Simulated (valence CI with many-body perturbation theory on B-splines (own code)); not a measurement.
Results of a calculation; reference values are marked as such.
## Fm LXXX: what the settings do

Level of theory: configuration interaction combined with many-body perturbation theory (CI+MBPT): three valence electrons over a frozen Dirac-Fock core [Ar], radial functions for each j: 6 s, 6 p, 5 d, 5 f, 1 g, with the one-electron correlation potential Σ1 (screened to all orders), the two-electron term Σ2, the three-electron term Σ3, Breit, model QED; selected single and double excitations, second order for the rest, scaled by the run's own slope (own B-spline code, finite nucleus).

No measured spectrum was set against this ion. As an estimate, large intervals hold to a few tenths of a per cent, small ones and those within an open d or f shell to about a per cent. The list stops below the first excitations out of the core. Only levels of the ground parity were solved; by the run's estimate the other parity begins above the list, which can be wrong where configurations are misplaced.

The reference run has the lowest level (3d3/2^3) J=3/2 and an ionisation energy of 10862.6 eV. Its largest variational space holds 1995 state functions.

Levels are named by their leading jj configuration (3d3/2^4 stands for four electrons in 3d with j = 3/2), which in mixed levels can hold well under half, so a name can repeat and another be missing. Letters in brackets count levels of one name in rising energy.

Changed runs:
A. scale of Σ1 1 → 0; orbitals per symmetry with explicit Σ2 and valence Breit (the others get mean screening factors) 5 → 4
B. Breit term on → off
C. highest l in the core sums 6 → 4
D. start configuration 3d3 → 4d3 (bad on purpose)

Excitation energies of the reference run in cm⁻¹, and shifts in cm⁻¹:

| Level | Reference | A | B | C |
| --- | --- | --- | --- | --- |
| (3d3/2^2 3d5/2) J=5/2 [a] | 2341360 | -5617 | +48447 | +129 |
| (3d3/2^2 3d5/2) J=3/2 | 2411640 | -5605 | +41705 | +75 |
| (3d3/2^2 3d5/2) J=9/2 | 2436260 | -5678 | +83610 | +215 |
| (3d3/2^2 3d5/2) J=7/2 | 2455380 | -5678 | +71930 | +140 |
| (3d3/2^2 3d5/2) J=1/2 | 2474970 | -5629 | +47192 | +18 |
| (3d3/2^2 3d5/2) J=5/2 [b] | 2777140 | -5600 |  | -71 |
| Ionisation energy (eV) | 10862.6 | -2.9 | +15.0 | +0.11 |

A blank means that the level has no clear partner in that run.

Run D: It gave no result: the start configuration must fill the lowest shells above the core. The program said: "4d is not the lowest shell of its kind above the core".

Timing: 4 of the runs behind this took 12 to 15 s of wall time each, on one thread of Arm Neoverse V1. The hosts were shared with other jobs.
